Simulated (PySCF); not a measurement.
Excitations are Tamm–Dancoff values on a coarser integration grid. The basis has no diffuse functions, so Rydberg states are missing or too high.

Cartesian coordinates (Å):
SMILES: c1(N)ccc[nH]1
```xyz
12

N     -2.0113    -0.3653    -0.1137
C     -0.6397    -0.0629    -0.0553
C      0.0971     1.0646    -0.3296
C      1.4607     0.7406    -0.1156
C      1.5138    -0.5681     0.2880
N      0.2349    -1.0422     0.3153
H     -2.5065    -0.0799     0.7220
H     -2.4529     0.0751    -0.9081
H     -0.3055     2.0172    -0.6381
H      2.3085     1.3964    -0.2370
H      2.3511    -1.1914     0.5561
H     -0.0502    -1.9839     0.5160
```
Charge 0, spin multiplicity 1.

Give the HOMO, total energy, S1 oscillator strength, brightest of the four lowest singlets (TDA) and S1–T1 gap (TDA) at the level PBE0-D4/def2-TZVP run with PySCF.


The HOMO comes out as -5.73 eV, the total energy comes out as -7219.86 eV and the S1 oscillator strength comes out as 0.004. The brightest of the four lowest singlets (TDA) is 6.54 eV and the S1–T1 gap (TDA) is 1.35 eV.
